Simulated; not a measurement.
Species: Cm. Configuration: [Rn] 5f7 6d1 7s2. All-electron calculation, scalar-relativistic Kohn-Sham, PBE, spin-polarised, spherical densities, finite nucleus; open shells are filled with parallel spins first (spin-orbit coupling, left out, can overturn this in heavy ions); Fermi nuclear charge, rms radius 5.8153 fm. Program: a radial shooting solver on a logarithmic mesh with Libxc functionals.

Normalised radial functions P(r) = r R(r), r in bohr:

```
   r/bohr * 5f up, o 6d up, + 6d down (the largest magnitude, 0.972, reaches the edge; | marks zero, & curves that meet)
 0.001382                             &
 0.001622                             &
 0.001903                             &
 0.002233                             &
 0.002621                             &
 0.003076                             &
 0.003638                             &
  0.00427                             &
 0.005011                             &
  0.00588                             &
   0.0069                             &
 0.008097                             &
 0.009502                             &
  0.01115                             &
  0.01319                             &
  0.01548                             &
  0.01817                             &
  0.02132                             &o
  0.02502                             *&
  0.02936                             *&
  0.03445                             *&
  0.04043                             |*&
  0.04782                             |*&
  0.05612                             |*+o
  0.06586                             | *&
  0.07729                             |  &
   0.0907                             |  & *
   0.1064                             | +o  *
   0.1249                             |+o     *
   0.1466                             &          *
   0.1734                           & |            *
   0.2035                         o+  |             *
   0.2388                        o+   |             *
   0.2802                        o+   |           *
   0.3288                          o+ |       *
   0.3859                             & *
   0.4528                       *     |  &
   0.5314                *            |    +o
   0.6286         *                   |     +o
   0.7377    *                        |    + o
   0.8657  *                          |  &
    1.016  *                         &|
    1.192     *                 o+    |
    1.399        *         o +        |
    1.642            * o  +           |
    1.927            o  +*            |
    2.279            o +     *        |
    2.675             o+        *     |
    3.139               &         *   |
    3.683                +o         * |
    4.322                  +o        *|
    5.072                    + o     *|
    5.952                      + o    *
    6.985                        + o  *
    8.263                         + o *
    9.697                           +o*
    11.38                            &*
    13.35                            +&
```

5f up: eigenvalue -8.198 eV, 1 radial node at r = 0.401 bohr, <r> = 1.22 bohr, 90 % of the charge inside 1.95 bohr. 6d up: eigenvalue -2.458 eV, 3 radial nodes at r = 0.146, 0.386, 0.978 bohr, <r> = 3.06 bohr, 90 % of the charge inside 4.91 bohr. 6d down (empty): eigenvalue -1.214 eV, 3 radial nodes at r = 0.146, 0.386, 0.980 bohr, <r> = 3.61 bohr, 90 % of the charge inside 6.03 bohr.

Time and hardware: the calculation behind this took 0.34 s of wall time on one thread (processor not recorded).
